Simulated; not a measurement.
Results at the PBE0-D4/def2-TZVP geometry: HOMO energy (PBE0/def2-TZVPP) -6.98 eV; HOMO–LUMO gap (ωB97M-V/def2-TZVPP) 9.56 eV; size of the dipole moment (PBE/def2-TZVPP) 0.88 D.

Each molecule was computed in one conformer, which needn't be the lowest.

Question: Which molecule gave them?
A. `CB[CH2][SbH][GaH][OH]`
B. `CC(F)(F)[SiH2]F`
C. `NC[SiH2]Cl`
D. `CO/C(F)=[CH]/[AlH2]`

Answer: A. The others give `CC(F)(F)[SiH2]F`: -8.68, 12.58, 1.46; `CO/C(F)=[CH]/[AlH2]`: -6.91, 9.46, 3.16; `NC[SiH2]Cl`: -7.13, 11.57, 1.98.

Wall-clock time of a run on species here: PBE0-D4/def2-TZVP vibrational analysis, 2 min. It ran on 2 threads of Intel Xeon Platinum 8581C. Shared host; development build.
